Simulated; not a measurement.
Reaction (redistribution): `CN(C)[Si]Br` + `N[SiH](N)F` → `N[Si]Br` + `CN(C)[SiH](N)F`

Program: an electronic-structure code. Geometries: PBE0-D4/def2-TZVP. ΔE: electronic, gas phase. CBS: MP2 limit from def2 TZ/QZ plus the TZ coupled-cluster correction, frozen cores. DFT in def2-TZVPP. For Br outer-core shells are correlated without core-valence functions, which leaves a few kJ/mol of doubt a bond. Scalar relativity is left out up to krypton. One conformer a species, not always the lowest.

**Question.** Is it downhill or uphill in electronic energy at CCSD(T)/CBS, and by how much? (Best estimate.)

**Answer.** The program gave: Uphill: ΔE = +2.6 kcal/mol.

**Question.** What do these levels give: PBE-D4, PBE0-D4, ωB97X-V, B2PLYP, PBE0, MP2/def2-TZVPP, SCS-MP2/def2-TZVPP, CCSD/def2-TZVPP, CCSD(T)/def2-TZVPP, HF/def2-QZVPP, MP2/CBS(def2), CCSD/CBS(def2)? (Estimate.)

**Answer.** The program gave: PBE-D4 2.3, PBE0-D4 1.9, ωB97X-V 1.2, B2PLYP 2.1, PBE0 1.9, MP2/def2-TZVPP 3.2, SCS-MP2/def2-TZVPP 2.6, CCSD/def2-TZVPP 1.7, CCSD(T)/def2-TZVPP 2.3, HF/def2-QZVPP 0.1, MP2/CBS(def2) 3.4, CCSD/CBS(def2) 2.0 kcal/mol.

Largest T1 diagnostic among the species: 0.012.

In def2-TZVPP, CCSD(T) changes the Hartree–Fock value by +2.3 kcal/mol (the triples alone add +0.6 kcal/mol) and MP2 changes it by +3.1 kcal/mol.

Wall times of runs on species here (5 to 15 atoms): PBE0-D4/def2-TZVPP single point (4 runs), 1.3 to 3.6 s each on 2 to 4 threads, plus one NVIDIA H100 GPU for one of the runs; PBE0-D4/def2-TZVP vibrational analysis (3 runs), 29 s to 3.2 min each on 2 to 4 threads. They ran on various AMD EPYC and Arm Neoverse processors (where recorded). Some hosts and some GPUs were shared, and the program was a development build.
